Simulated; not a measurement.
Reactions of `CBCN`.

Computed with an electronic-structure code on PBE0-D4/def2-TZVP structures; ΔE is electronic, products minus reactants. CCSD(T)/CBS adds triple-zeta CCSD(T) − MP2 to the extrapolated MP2 energy (def2 sets, frozen cores). This one scheme is used for every species. Double bonds are as drawn, so ΔE can hold a change between cis and trans. DFT in def2-TZVPP. def2 core potentials past Kr. For Br, Ge, Te outer-core shells are correlated without core-valence functions, which leaves a few kJ/mol of doubt a bond. Scalar relativity is left out up to krypton. One conformer a species, not always the lowest. Close contacts that the SMILES don't draw, and that count in the energies: Br···B 2.47 Å in `CBCBr`.

| reaction | CCSD(T)/CBS(def2) (kcal/mol) |
| --- | --- |
| `CBCN` → `BCCN` | 11.0 |
| `CBCN` + `C/C=C\F` → `NCB/C=C/F` + ethane | -3.7 |
| `CBCN` + HCl → `NCBCl` + CH₄ | -24.3 |
| `CBCN` → `BN(C)C` | ? |
| `CBCN` + `[CH3][GeH2][CH2]Br` → `CBCBr` + `[CH3][GeH2][CH2]N` | -1.7 |
| `CBCN` + H₂Te → `CB[TeH]` + CH₃NH₂ | -18.8 |
| `CBCN` + `OCO` → `CBOCO` + CH₃NH₂ | -33.4 |
| `CBCN` + HBr → `NCBBr` + CH₄ | -23.1 |
| `CBCN` + `CN(C)BN` → `CBN(C)C` + `NBCN` | ? |
| `CBCN` → `BNCC` | ? |

Task: Fill in the missing values. (Estimate.)

Result: The calculation gave: `CBCN` → `BN(C)C`: -20.2 kcal/mol; `CBCN` + `CN(C)BN` → `CBN(C)C` + `NBCN`: -10.0 kcal/mol; `CBCN` → `BNCC`: -27.2 kcal/mol.

Largest T1 diagnostic: 0.013, for `CB[TeH]`.

Wall times of runs on species here (2 to 15 atoms): PBE0-D4/def2-TZVPP single point (23 runs), 0.2 to 7.5 s each on 2 to 4 threads; PBE0-D4/def2-TZVP vibrational analysis (16 runs), 1.5 s to 5 min each on 2 to 4 threads, plus one NVIDIA H100 GPU for one of the runs. They ran on various AMD EPYC, Arm Neoverse and Intel Xeon processors (where recorded). Some hosts and some GPUs were shared with other jobs. The program was a development build.
